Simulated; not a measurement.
The numbers below are computed, except where a source is named.
Neutral phosphorus, configuration [He] 2s2 2p5.75 3s2 3p3.25 (fractional occupations, a model configuration). Level of theory: Dirac Kohn-Sham, XLYP, spin-unpolarised, spherical densities, point nucleus; open shells are shared between the two j in proportion to 2j + 1 (a radial shooting solver on a logarithmic mesh with Libxc functionals).

Unscreened Slater integrals over Kohn-Sham orbitals (hartree). Large and small components are both included.

integral            value
F0(3p3/2,3p3/2)   0.39358
F2(3p3/2,3p3/2)   0.19328
F0(3p3/2,3p1/2)   0.39444
G2(3p3/2,3p1/2)   0.19369
F0(3p3/2,3s1/2)   0.43400
G1(3p3/2,3s1/2)   0.27792
F0(3p3/2,2p3/2)   0.54737
F2(3p3/2,2p3/2)  0.081280
G0(3p3/2,2p3/2)  0.031967
G2(3p3/2,2p3/2)  0.031379
F0(3p1/2,3p1/2)   0.39529
F0(3p1/2,3s1/2)   0.43513
G1(3p1/2,3s1/2)   0.27913
F0(3p1/2,2p3/2)   0.54955
G2(3p1/2,2p3/2)  0.031477
F0(3s1/2,3s1/2)   0.48808
F0(3s1/2,2p3/2)   0.65393
G1(3s1/2,2p3/2)  0.045681
F0(2p3/2,2p3/2)    1.9088
F2(2p3/2,2p3/2)   0.88041

The run behind this took 0.09 s of wall time on one thread (processor not recorded).
